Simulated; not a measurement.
Gas-phase electronic energies from the program, PBE0-D4/def2-TZVP geometries. CCSD(T)/CBS is the MP2 limit (def2-TZVPP, def2-QZVPP) plus CCSD(T) − MP2 in def2-TZVPP, frozen cores. This one scheme is used for every species. DFT in def2-TZVPP. One conformer a species, not always the lowest.

Reaction (ligand exchange at the Si–Cl bond): `F[Si](F)(Cl)Cl` + CH₃SH → `CS[Si](F)(F)Cl` + HCl

```json
{"level": "revPBE-D4", "ΔE (kJ/mol)": "22.8"}
{"level": "ωB97X-V", "ΔE (kJ/mol)": "32.2"}
{"level": "PBE-QIDH", "ΔE (kJ/mol)": "32.7"}
{"level": "revPBE", "ΔE (kJ/mol)": "31.4"}
{"level": "LC-ωPBE", "ΔE (kJ/mol)": "33.3"}
{"level": "MP2/def2-SVP", "ΔE (kJ/mol)": "32.0"}
{"level": "CCSD(T)/def2-TZVPP", "ΔE (kJ/mol)": "31.6"}
{"level": "HF/CBS(def2)", "ΔE (kJ/mol)": "46.8"}
```

(1) What does CCSD(T)/CBS give? (Estimate.)

Largest T1 diagnostic among the species: 0.011.

Results:

(1) Computed: +31.1 kJ/mol. The listed levels differ from it by -8.3, 1.1, 1.6, 0.3, 2.2, 0.9, 0.5, 15.7 kJ/mol.

Leaving LDA and LC-ωPBE aside and taking each functional with its dispersion term where it has one, the values, not all of them listed here, spread over 12.3 kJ/mol, from revPBE-D4 to B2PLYP. LDA lies −3.3 kJ/mol from PBE without D4. From BLYP to BHLYP (50 % exact exchange), in def2-TZVPP and without D4, ΔE moves by +4.1 kJ/mol. The D4 term adds −7.4 kJ/mol with B3LYP and −4.3 kJ/mol with PBE0; it sums over pairs of atoms, weighted by their polarisabilities, and B3LYP, whose exchange is more repulsive, gets the larger term.

B3LYP here is the variant with VWN-RPA as its local correlation; programs differ in this.

CCSD(T)/CBS has its own doubt, a few kJ/mol and more with outer-core shells, so smaller differences from it don't rank the levels.

Wall-clock times of runs on species here (2 to 9 atoms): revPBE-D4/def2-TZVPP single point (4 runs), 0.2 to 2.5 s each on 2 to 4 threads; CCSD(T)/def2-SVP single point (4 runs), 0.1 to 6.5 s each on 2 to 4 threads; PBE0-D4/def2-TZVP relaxation (4 runs), 0.65 to 37 s each on 2 to 4 threads, plus one NVIDIA H100 GPU for one of the runs; MP2/def2-QZVPP single point, 24 s on 4 threads. They ran on various AMD EPYC, Arm Neoverse and Intel Xeon processors (where recorded). Some hosts and some GPUs were shared with other jobs. The program was a development build.
